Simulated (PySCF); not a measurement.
Stepwise substitution at one centre (Sn OCH3-SH). Gas-phase values, no solvent. One relaxed conformer stands for each flexible species; it need not be the lowest. Strings in code marks are SMILES.

The S1 excitation (TDA) from two functionals at the same geometries (PBE0-D3(BJ)/def2-SVP), both in PySCF: PBE-D3(BJ)/def2-TZVP and PBE0-D3(BJ)/def2-TZVP. Excitations are Tamm–Dancoff values on a coarser integration grid. The basis has no diffuse functions, so Rydberg states are missing or too high.

```tsv
species	PBE-D3(BJ)/def2-TZVP (eV)
1 of 4 OCH3 replaced by SH (`[O]([Sn]([SH])([O]C)[O]C)C`)	3.74
2 of 4 OCH3 replaced by SH (`C[O][Sn]([SH])([SH])[O]C`)	3.68
3 of 4 OCH3 replaced by SH (`C[O][Sn]([SH])([SH])[SH]`)	3.56
4 of 4 OCH3 replaced by SH (`[SH][Sn]([SH])([SH])[SH]`)	3.60
```

Problem. What does PBE0-D3(BJ)/def2-TZVP give for each?

Solution. 
- 1 of 4 OCH3 replaced by SH (`[O]([Sn]([SH])([O]C)[O]C)C`): 4.68
- 2 of 4 OCH3 replaced by SH (`C[O][Sn]([SH])([SH])[O]C`): 4.56
- 3 of 4 OCH3 replaced by SH (`C[O][Sn]([SH])([SH])[SH]`): 4.37
- 4 of 4 OCH3 replaced by SH (`[SH][Sn]([SH])([SH])[SH]`): 4.30
Over these rows, drawn at random from the members with no instability flagged (it was tested for open shells, ions and some series alone), PBE minus PBE0-D3(BJ): mean -0.83 eV, from -0.93 eV to -0.70 eV.
